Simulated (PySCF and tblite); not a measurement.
The numbers below are computed, except where a source is named.
System: C₇H₆O, numbered as in [O:1]=[CH:2][c:3]1[cH:4][cH:5][cH:6][cH:7][cH:8]1.

Geometries: GFN2-xTB; energies: BP86/pcSseg-1 + D3(BJ); zero-point and thermal terms from GFN2-xTB harmonic modes (soft modes blended into free rotors). Rates follow Eyring's equation with the number of equivalent paths and no tunnelling. Programs: tblite and PySCF.

Task: How high is the barrier to the rotation about the C3–C2 bond (torsion C4–C3–C2–O1 from -180° to 0°, rising), through which structure does it pass, and what rate follows at 298 K?

Result: The electronic barrier is 10.2 kcal/mol and ΔG‡(298 K) 10.1 kcal/mol, over a Cs saddle with an imaginary mode of 140i cm⁻¹ (GFN2-xTB). With 2 equivalent paths, k is 5.3×10⁵ s⁻¹, a mean lifetime of the start of 1.9 µs against this motion.

Timing: the calculation behind this (14 atoms in its input) needed 43 s of wall time on one thread of Intel Xeon 6975P-C, with a peak memory of 0.6 GiB. The host was shared, so the time is rough.
